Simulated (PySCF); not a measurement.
Someone meant to run SVWN5/STO-3G in PySCF on Cl$_{3}$Te (SMILES Cl[Te+](Cl)Cl), charge +1, singlet, geometry from GFN2-xTB (all electrons, no relativity).

Here is a job for PySCF.
```python
from pyscf import gto, scf, dft

mol = gto.M(
    atom='''
Te
Cl 1 2.279288
Cl 1 2.279288 2 100.463335
Cl 1 100.463336 3 2.279288 2 102.820993
''',
    basis='sto-3g',
    charge=1,
    verbose=4,
)

mf = dft.RKS(mol)
mf.xc = 'lda,vwn'
mf.kernel()
mf.analyze()
```

Output, abridged:

```
MO #22  energy= -7.63200525197667  occ= 2
MO #23  energy= -7.63117609847093  occ= 2
MO #24  energy= -5.51416480895543  occ= 2
MO #25  energy= -5.51410912345601  occ= 2
MO #26  energy= -5.51358385304377  occ= 2
MO #27  energy= -5.51343118865739  occ= 2
MO #28  energy= -5.51331048067817  occ= 2
MO #29  energy= -5.51262950375947  occ= 2
MO #30  energy= -3.53462514141313  occ= 2
MO #31  energy= -3.13971811476906  occ= 2
MO #32  energy= -2.71364096170553  occ= 2
MO #33  energy= -2.71364096159149  occ= 2
MO #34  energy= -2.71363979600714  occ= 2
MO #35  energy= -2.38298360083143  occ= 2
MO #36  energy= -2.38193496249893  occ= 2
MO #37  energy= -2.38096930035025  occ= 2
MO #38  energy= 0.254976231535679  occ= 2
MO #39  energy= 0.26276537016324   occ= 2
MO #40  energy= 0.267300903829503  occ= 2
MO #41  energy= 0.267497988132169  occ= 2
MO #42  energy= 0.268179439287589  occ= 2
MO #43  energy= 0.375016054991271  occ= 2
MO #44  energy= 0.385468828461921  occ= 2
MO #45  energy= 0.691680974256646  occ= 2
MO #46  energy= 0.774940044360361  occ= 2
MO #47  energy= 0.79794480803802   occ= 2
MO #48  energy= 0.79884873736387   occ= 2
MO #49  energy= 0.815288298921122  occ= 2
MO #50  energy= 0.829109648518638  occ= 2
MO #51  energy= 0.865732762769187  occ= 2
MO #52  energy= 1.00643104465429   occ= 0
MO #53  energy= 1.15718269204814   occ= 0
MO #54  energy= 1.20042174254757   occ= 0
 ** Mulliken pop on meta-lowdin orthogonal AOs  **
 ** Mulliken pop  **
 ** Mulliken atomic charges  **
charge of    0Te =      2.61603
charge of    1Cl =     -0.30696
charge of    2Cl =     -0.30907
charge of    3Cl =     -1.00000

WARN: System has nonzero charge 1; the dipole moment is origin-dependent.
Location of origin: [0. 0. 0.]

Dipole moment(X, Y, Z, Debye): 90.08769, 18.71307, -475.40420
```

**Question.** Find the mistake and give the fix.

**Answer.** Distance and angle are swapped in row 4. The run doesn't converge: `SCF not converged.`. Mend: distance first, then angle.
```diff
 Cl 1 2.279288 2 100.463335
-Cl 1 100.463336 3 2.279288 2 102.820993
+Cl 1 2.279288 3 100.463336 2 102.820993
 ''',
```
The mended run converges to -7904.00085 Eh.
